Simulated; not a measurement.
Results of a calculation; reference values are marked as such.
All-electron atom: K5+ in [He] 2s2 2p5 3s2 3p3 (not the ground configuration).

Code: a radial shooting solver on a logarithmic mesh with Libxc functionals. Model: scalar-relativistic Kohn-Sham, LDA (Slater exchange, Perdew-Wang correlation), spin-polarised, spherical densities, finite nucleus; open shells are filled with parallel spins first; Fermi nuclear charge, rms radius 3.4349 fm.

Energy parts (eV):
part                      energy
total                 -15830.870
kinetic                15922.792
electron-nucleus      -36330.320
Hartree                 5345.762
exchange-correlation    -769.104

Orbitals (lengths in bohr, moments of r in powers of bohr; r(max) is where P^2 peaks):
\begin{tabular}{lrrr}
orbital & occ. & eigenvalue (eV) & r(max) \\ \hline
1s up & 1 & -3651.040 & 0.05315 \\
1s down & 1 & -3646.789 & 0.05313 \\
2s up & 1 & -468.7677 & 0.3145 \\
2s down & 1 & -463.0030 & 0.3152 \\
2p up & 3 & -400.5194 & 0.2569 \\
2p down & 2 & -393.7532 & 0.2579 \\
3s up & 1 & -115.3033 & 0.9838 \\
3s down & 1 & -109.6415 & 0.9894 \\
3p up & 3 & -96.8124 & 1.001 \\
3p down & 0 & -91.2833 & 1.011 \\
\end{tabular}

The highest occupied level is 3p up at -96.812 eV. The density falls to 0.001 e/bohr^3 at r = 2.53 bohr. The spin density at the nucleus is -0.687 e/bohr^3 (1s -3.109, 2s 1.547, 3s 0.875).

Cost: the run behind this took 0.12 s on one thread (processor not recorded).
